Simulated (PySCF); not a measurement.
Compound: C6H6BF2N.
SMILES with atom numbers: `[NH2:1][c:2]1[cH:3][cH:4][cH:5][cH:6][c:7]1[B:8]([F:9])[F:10]` (hydrogens: H11, H12 on N1; H13 on C3; H14 on C4; H15 on C5; H16 on C6)

Computed by this run: PBE0-D3(BJ)/def2-SVP geometry optimisation, gas phase in PySCF 2.14.0; density fitting, grid level 1; the optimiser is geomeTRIC in internal coordinates, started from a GFN2-xTB structure with every atom displaced at random (about 0.01 Å).

Step 0: E = -13898.4853 eV
```
atom  x, y, z in Å  |  force x, y, z in eV/Å
N1      0.9577   -1.9839    0.0002   -1.382   1.744  -0.531
C2      0.1484   -0.8552   -0.1073    1.075  -0.899   0.106
C3     -1.1325   -0.9689   -0.7029    1.870  -0.855   0.674
C4     -1.8874    0.1311   -0.8632   -2.979   0.304  -1.080
C5     -1.4900    1.3829   -0.4677    0.668   0.953   0.468
C6     -0.2518    1.5248    0.1215    0.646  -0.240   0.252
C7      0.6134    0.4182    0.3276   -0.325   0.176  -0.191
B8      1.9674    0.6748    1.0214   -0.476   0.083   0.117
F9      2.8352   -0.2663    1.3577    0.207  -0.731  -0.124
F10     2.3350    1.8772    1.4148   -0.066   0.507  -0.086
H11     0.5134   -2.8595   -0.1559   -0.063  -0.749   0.010
H12     1.7894   -1.9226    0.5412    0.612  -0.134   0.442
H13    -1.4720   -1.9332   -1.0258   -0.268  -0.678  -0.228
H14    -2.9124    0.0206   -1.3116    0.878   0.054   0.289
H15    -2.1260    2.2421   -0.5960   -0.362   0.398  -0.113
H16     0.0948    2.5052    0.4548   -0.036   0.067  -0.006
```

Step 1: E = -13898.6139 eV
```
atom  x, y, z in Å  |  force x, y, z in eV/Å
N1      0.8942   -1.9837    0.1309    0.166  -0.066  -0.120
C2      0.1754   -0.8563   -0.1055   -0.212   0.054   0.334
C3     -1.0703   -0.9586   -0.7607   -0.352  -0.005   0.060
C4     -1.9130    0.1387   -0.8814    0.675  -0.025  -0.243
C5     -1.5132    1.3995   -0.4194   -0.136  -0.034   0.047
C6     -0.2623    1.5278    0.1597   -0.005  -0.034   0.085
C7      0.6037    0.4289    0.3373   -0.003  -0.030  -0.021
B8      1.9675    0.6784    0.9892    0.148  -0.067  -0.313
F9      2.8782   -0.2960    1.1434   -0.119   0.178   0.142
F10     2.3475    1.8893    1.3661    0.025  -0.112   0.109
H11     0.4822   -2.8845   -0.0597    0.056   0.050  -0.026
H12     1.7586   -1.9484    0.6528   -0.071   0.025  -0.069
H13    -1.4005   -1.9366   -1.1291    0.057   0.071   0.011
H14    -2.8482    0.0288   -1.4239   -0.300  -0.063   0.068
H15    -2.1876    2.2527   -0.5044    0.055   0.070  -0.057
H16     0.0704    2.5075    0.5133    0.015  -0.010  -0.010
```

Step 2: E = -13898.6444 eV
```
atom  x, y, z in Å  |  force x, y, z in eV/Å
N1      0.9193   -1.9747    0.0881    0.039   0.003   0.028
C2      0.1489   -0.8677   -0.0762    0.037   0.000  -0.154
C3     -1.1085   -0.9741   -0.7105   -0.013   0.085   0.158
C4     -1.9068    0.1450   -0.8763   -0.194  -0.039  -0.177
C5     -1.5041    1.4165   -0.4481    0.071  -0.168   0.071
C6     -0.2592    1.5288    0.1474    0.049   0.077   0.003
C7      0.5897    0.4204    0.3424    0.105  -0.051  -0.078
B8      1.9587    0.6655    0.9867   -0.149  -0.016   0.381
F9      2.8383   -0.3083    1.2539   -0.003  -0.017  -0.140
F10     2.3248    1.8683    1.3980    0.069   0.085  -0.113
H11     0.5577   -2.8911   -0.1219   -0.054   0.031  -0.047
H12     1.8102   -1.9083    0.5558   -0.003  -0.009   0.031
H13    -1.4514   -1.9518   -1.0610    0.001   0.029   0.007
H14    -2.8743    0.0261   -1.3739   -0.002   0.001   0.040
H15    -2.1543    2.2840   -0.5749    0.033  -0.010  -0.028
H16     0.0935    2.5087    0.4795    0.013  -0.002   0.016
```

Q: Estimate the geometry and energy of step 3. (The exact step hangs on the optimiser's Hessian estimate; all steps are aligned on step 2, rigid shifts and turns removed.)

A: E = -13898.6511 eV, largest force 0.313 eV/Å
```
atom  x, y, z in Å  |  force x, y, z in eV/Å
N1      0.9218   -1.9693    0.0689   -0.052  -0.019   0.020
C2      0.1501   -0.8599   -0.0690    0.071   0.087  -0.122
C3     -1.1145   -0.9690   -0.6899   -0.049  -0.160  -0.029
C4     -1.9224    0.1360   -0.8859    0.170   0.031   0.171
C5     -1.4918    1.3985   -0.4590   -0.175   0.258  -0.029
C6     -0.2540    1.5285    0.1495   -0.038  -0.094  -0.063
C7      0.5950    0.4239    0.3581   -0.005  -0.049  -0.006
B8      1.9541    0.6713    1.0219    0.003  -0.010   0.035
F9      2.8338   -0.3049    1.2738   -0.004  -0.045  -0.020
F10     2.3423    1.8805    1.3940   -0.028   0.016  -0.008
H11     0.5427   -2.8713   -0.1692    0.025  -0.035  -0.007
H12     1.8137   -1.9231    0.5364   -0.001   0.003   0.031
H13    -1.4505   -1.9516   -1.0292   -0.002  -0.050   0.002
H14    -2.9003    0.0132   -1.3656    0.115   0.034   0.033
H15    -2.1289    2.2723   -0.6046   -0.003   0.034  -0.007
H16     0.0912    2.5123    0.4784   -0.028  -0.001  -0.004
```

The energy changes by -0.0068 eV. The first-order estimate −F·Δx gives -0.0293 eV and the mean of the old and new forces, exact on a quadratic surface, -0.0057 eV. The step makes an angle of 65° with the force vector and moves no atom by more than 0.053 Å.

The cost below is that of the whole optimisation. The run took 2.7 min on Arm Neoverse V2, one thread, shared host with 96 logical CPUs at a one-minute load of 55, and the process peaked at 0.71 GiB of memory.
